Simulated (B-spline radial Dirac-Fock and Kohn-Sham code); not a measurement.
# Characteristic X-ray lines: Ds¹⁵⁺

System: darmstadtium as Ds¹⁵⁺ in the configuration [Rn] 5f9 (tabulated as the ground configuration, which this calculation does not bear out).

Level of theory: Dirac-Fock energy differences between relaxed states, corrected for Breit and QED terms; an atomic code on a B-spline grid. A line energy is the difference of two single-hole energies; the list is a selection of electric-dipole transitions between resolved j subshells. The model has no electron correlation.

```tsv
line	energy (eV)	wavelength (Å)
Kβ2' (K-N3)	179760.7	0.068972
Kβ2'' (K-N2)	179093.1	0.069229
Kβ1 (K-M3)	174627.8	0.070999
Kβ3 (K-M2)	172287.4	0.071964
Kα1 (K-L3)	155591.4	0.079686
Kα2 (K-L2)	145937.2	0.084957
Lγ4 (L1-O3)	36402.5	0.34059
Lγ6 (L2-O4)	35490.4	0.34935
Lγ3 (L1-N3)	34899.0	0.35527
Lγ2 (L1-N2)	34231.4	0.36219
Lγ1 (L2-N4)	34198.4	0.36254
Lγ5 (L2-N1)	32912.9	0.37670
Lβ3 (L1-M3)	29766.1	0.41653
Lβ1 (L2-M4)	29458.8	0.42087
Lβ4 (L1-M2)	27425.7	0.45207
Lβ5 (L3-O5)	25864.6	0.47936
Lη (L2-M1)	25845.2	0.47972
Lβ7 (L3-O1)	25373.6	0.48863
Lβ2 (L3-N5)	24654.5	0.50289
Lβ15 (L3-N4)	24544.2	0.50515
```
